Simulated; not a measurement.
Reaction (redistribution): `[CH3][Al]([Cl])[BH]O` + `[SiH3][GaH2]` → `[CH3][Al]([SiH3])[Cl]` + `O[BH][GaH2]`

Computed with an electronic-structure code on PBE0-D4/def2-TZVP structures; ΔE is electronic, products minus reactants. CCSD(T)/CBS is the MP2 limit (def2-TZVPP, def2-QZVPP) plus CCSD(T) − MP2 in def2-TZVPP, frozen cores. Functionals use def2-TZVPP. B3LYP here is the variant with VWN-RPA as its local correlation; programs differ in this. For Ga outer-core shells are correlated without core-valence functions, which leaves a few kJ/mol of doubt a bond. Scalar relativity is left out up to krypton. One conformer a species, not always the lowest.

```json
{"level": "PBE-D4", "ΔE (kJ/mol)": "-5.2", "difference from CCSD(T)/CBS": "-1.2"}
{"level": "r2SCAN-D4", "ΔE (kJ/mol)": "-5.7", "difference from CCSD(T)/CBS": "-1.7"}
{"level": "PBE0-D4", "ΔE (kJ/mol)": "-4.3", "difference from CCSD(T)/CBS": "-0.3"}
{"level": "B3LYP-D4", "ΔE (kJ/mol)": "-2.6", "difference from CCSD(T)/CBS": "1.4"}
{"level": "ωB97X-V", "ΔE (kJ/mol)": "-3.3", "difference from CCSD(T)/CBS": "0.7"}
{"level": "ωB97M-V", "ΔE (kJ/mol)": "-1.6", "difference from CCSD(T)/CBS": "2.4"}
{"level": "B2PLYP", "ΔE (kJ/mol)": "-2.7", "difference from CCSD(T)/CBS": "1.3"}
{"level": "PBE", "ΔE (kJ/mol)": "-4.9", "difference from CCSD(T)/CBS": "-0.9"}
{"level": "r2SCAN", "ΔE (kJ/mol)": "-5.6", "difference from CCSD(T)/CBS": "-1.6"}
{"level": "PBE0", "ΔE (kJ/mol)": "-4.0", "difference from CCSD(T)/CBS": "0.0"}
{"level": "B3LYP", "ΔE (kJ/mol)": "-2.0", "difference from CCSD(T)/CBS": "2.0"}
{"level": "HF/def2-TZVPP", "ΔE (kJ/mol)": "0.8", "difference from CCSD(T)/CBS": "4.8"}
{"level": "MP2/def2-TZVPP", "ΔE (kJ/mol)": "-4.4", "difference from CCSD(T)/CBS": "-0.4"}
{"level": "SCS-MP2/def2-TZVPP", "ΔE (kJ/mol)": "-3.1", "difference from CCSD(T)/CBS": "0.9"}
{"level": "CCSD/def2-TZVPP", "ΔE (kJ/mol)": "-3.3", "difference from CCSD(T)/CBS": "0.7"}
{"level": "CCSD(T)/def2-TZVPP", "ΔE (kJ/mol)": "-3.9", "difference from CCSD(T)/CBS": "0.1"}
{"level": "HF/def2-QZVPP", "ΔE (kJ/mol)": "1.4", "difference from CCSD(T)/CBS": "5.4"}
{"level": "MP2/def2-QZVPP", "ΔE (kJ/mol)": "-4.2", "difference from CCSD(T)/CBS": "-0.2"}
{"level": "SCS-MP2/def2-QZVPP", "ΔE (kJ/mol)": "-2.9", "difference from CCSD(T)/CBS": "1.1"}
{"level": "HF/CBS(def2)", "ΔE (kJ/mol)": "1.4", "difference from CCSD(T)/CBS": "5.4"}
{"level": "MP2/CBS(def2)", "ΔE (kJ/mol)": "-4.5", "difference from CCSD(T)/CBS": "-0.5"}
{"level": "CCSD/CBS(def2)", "ΔE (kJ/mol)": "-3.4", "difference from CCSD(T)/CBS": "0.6"}
{"level": "CCSD(T)/CBS", "ΔE (kJ/mol)": "-4.0", "difference from CCSD(T)/CBS": "0"}
```

Largest T1 diagnostic among the species: 0.014.

In def2-TZVPP, CCSD(T) changes the Hartree–Fock value by −4.7 kJ/mol (the triples alone add −0.6 kJ/mol) and MP2 changes it by −5.2 kJ/mol.

CCSD(T)/CBS has its own doubt, a few kJ/mol and more with outer-core shells, so smaller differences from it don't rank the levels.

Wall times of runs on species here (7 to 10 atoms): PBE-D4/def2-TZVPP single point (4 runs), 1.3 to 5.5 s each on 2 to 4 threads; r2SCAN-D4/def2-TZVPP single point (4 runs), 2.3 to 7.5 s each on 2 to 4 threads; B97M-V/def2-TZVPP single point (3 runs), 3.8 to 14 s each on 2 threads; wB97M-V/def2-TZVPP single point (4 runs), 5.5 to 20 s each on 2 to 4 threads; CCSD(T)/def2-TZVPP single point (4 runs), 14 to 96 s each on 2 to 4 threads; PBE0-D4/def2-TZVP relaxation (4 runs), 7.5 s to 3.3 min each on 2 to 4 threads. They ran on Arm Neoverse V1 or Intel Xeon at 2.5 GHz (where recorded). Some hosts were shared, and the program was a development build.
